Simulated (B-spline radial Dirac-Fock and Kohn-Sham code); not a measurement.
Auger decay of the L2 hole in Cm⁶⁺

System: curium as Cm⁶⁺ in the configuration [Rn] 5f4, inside a Watson sphere of charge -6 and radius 1.8 Å (a model of the Madelung potential; inside it an electron's potential energy is raised by 48.0 eV).

The run's input, task.json:

```json
{"items": [{
  "Z": 96,
  "q": 6,
  "cfg": [[1, 0, 2], [2, 0, 2], [2, 1, 6], [3, 0, 2], [3, 1, 6], [3, 2, 10], [4, 0, 2], [4, 1, 6], [4, 2, 10], [4, 3, 14], [5, 0, 2], [5, 1, 6], [5, 2, 10], [5, 3, 4], [6, 0, 2], [6, 1, 6]],
  "A": 247,
  "rrms": 5.8153,
  "watson": [-6, 1.8],
  "do": ["binding", "quiet", "decay"],
  "holes": ["K", "L1", "L2", "L3", "M1", "M2", "M3", "M4", "M5", "N1", "N2", "N3", "N4", "N5", "N6", "N7"]
}]}
```

Launch: `python xray_run.py task.json out`

Method: independent-particle rates on relativistic LDA orbitals of the hole state (multipoles up to L = 3, Coulomb Auger matrix elements, transition energies from Dirac-Fock). Computed with an atomic code on a B-spline grid. Kinetic energies are configuration averages from the vacuum level; the two-hole energies are estimated from single-hole states.

```
transition  kinetic energy (eV)  width (meV)  share (%)
   L2-L3M4                255.2         1360       24.0
   L2-L3M5                482.9          302        5.3
   L2-L3N2               3059.3          259        4.6
   L2-L3N4               3650.4          273        4.8
   L2-M1M2              11217.5          151        2.7
   L2-M2M2              11592.4          148        2.6
   L2-M2M3              12710.4          354        6.2
   L2-M2M4              13330.5          156        2.7
   L2-M2M5              13535.2          222        3.9
   L2-M3M4              14427.9          181        3.2
   L2-M4M4              15036.2          127        2.2
   L2-M4M5              15251.4          510        9.0
   L2-M2N2              16092.0         65.2        1.1
   L2-M2N3              16390.0         91.7        1.6
   L2-M4N5              18452.4          118        2.1
   L2-M5N4              18612.5         86.6        1.5
```

Coster-Kronig rates are the weakest part of this model and often come out 1.5 to 2.5 times too large. The listed channels hold 78 % of the non-radiative rate. Summed by principal shells, of 5.68 eV in all: LMM 34.0 %, LLM 29.3 %, LMN 15.2 %, LLN 12.4 %, LMO 3.3 %, LLO 2.7 %.
